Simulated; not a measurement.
`O[SiH2][SnH2][OH]` + `C[SeH]` → `C[Se][SiH2]O` + `[OH][SnH3]`  (cleavage of the Si–Sn bond)

Isolated molecules relaxed with PBE0-D4/def2-TZVP; ΔE leaves out vibrations. CBS: MP2 limit from def2 TZ/QZ plus the TZ coupled-cluster correction, frozen cores. Functionals use def2-TZVPP. B3LYP here is the variant with VWN-RPA as its local correlation; programs differ in this. def2 core potentials past Kr. For Se, Sn outer-core shells are correlated without core-valence functions, which leaves a few kJ/mol of doubt a bond. Scalar relativity is left out up to krypton. Each species was taken in one conformer, which may not be the lowest.

Is it downhill or uphill in electronic energy at CCSD(T)/CBS, and by how much? (An estimate is asked.)

Computed: Downhill: ΔE = -50.3 kJ/mol.

What do these levels give: B3LYP-D4, PBE0, B3LYP, CCSD/def2-TZVPP, CCSD(T)/def2-TZVPP, HF/CBS(def2)? (Estimate.)

The calculation gave: B3LYP-D4 -46.8, PBE0 -45.6, B3LYP -43.2, CCSD/def2-TZVPP -50.8, CCSD(T)/def2-TZVPP -51.4, HF/CBS(def2) -54.1 kJ/mol.

Largest T1 diagnostic among the species: 0.014.

The D4 term adds −3.6 kJ/mol with B3LYP and −1.7 kJ/mol with PBE0; it sums over pairs of atoms, weighted by their polarisabilities, and B3LYP, whose exchange is more repulsive, gets the larger term. From PBE to PBE0 (25 % exact exchange), in def2-TZVPP and without D4, ΔE moves by −4.8 kJ/mol.

Wall times of runs on species here (6 to 10 atoms): PBE0-D4/def2-TZVPP single point (4 runs), 0.8 to 2.5 s each; B3LYP-D4/def2-TZVPP single point (4 runs), 1 to 3.7 s each; PBE0-D4/def2-TZVP vibrational analysis (3 runs), 21 to 81 s each; CCSD(T)/def2-TZVPP single point (4 runs), 9 s to 2.2 min each. They ran on 2 to 4 threads of Arm Neoverse V1 or Arm Neoverse V2 (where recorded). Some hosts were shared with other jobs. The program was a development build.
